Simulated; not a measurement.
Reactions of CH3FOSeSi, SMILES `F[Si]1([SeH])CO1`.

Gas-phase electronic energies from the program, PBE0-D4/def2-TZVP geometries. CCSD(T)/CBS adds triple-zeta CCSD(T) − MP2 to the extrapolated MP2 energy (def2 sets, frozen cores). This one scheme is used for every species. DFT in def2-TZVPP. def2 core potentials past Kr. For Se, Te outer-core shells are correlated without core-valence functions, which leaves a few kJ/mol of doubt a bond. Scalar relativity is left out up to krypton. Each species was taken in one conformer, which may not be the lowest.

| reaction | PBE0-D4 (kcal/mol) | CCSD/CBS(def2) (kcal/mol) | B2PLYP (kcal/mol) | MP2/CBS(def2) (kcal/mol) | CCSD(T)/CBS(def2) (kcal/mol) |
| --- | --- | --- | --- | --- | --- |
| `F[Si]1([SeH])CO1` + `BN=C` → `C=NB[SeH]` + `F[SiH]1CO1` | 2.3 | 1.8 | 1.7 | 1.6 | 2.0 |
| `F[Si]1([SeH])CO1` + `CBC` → `CB(C)[SeH]` + `F[SiH]1CO1` | -5.3 | -5.7 | -5.5 | -6.2 | -6.1 |
| `F[Si]1([SeH])CO1` + `CC[TeH]` → `CC([SeH])[TeH]` + `F[SiH]1CO1` | 27.1 | 25.8 | 26.1 | 24.3 | 25.2 |
| `F[Si]1([SeH])CO1` + `[OH][AlH][SiH3]` → `[OH][AlH][SiH2][SeH]` + `F[SiH]1CO1` | 0.4 | 0.0 | 0.6 | -0.4 | 0.1 |
| `F[Si]1([SeH])CO1` + `O[SiH](O)F` → `O[Si](O)(F)[SeH]` + `F[SiH]1CO1` | 1.7 | 1.8 | 2.3 | 2.2 | 2.0 |

Largest T1 diagnostic: 0.016, for `BN=C`.

Wall times of runs on species here (7 to 11 atoms): PBE0-D4/def2-TZVPP single point (12 runs), 1.2 to 8.5 s each; PBE0-D4/def2-TZVP vibrational analysis (11 runs), 40 s to 4.3 min each. They ran on 2 to 4 threads of various AMD EPYC and Arm Neoverse processors (where recorded). Some hosts were shared with other jobs. The program was a development build.
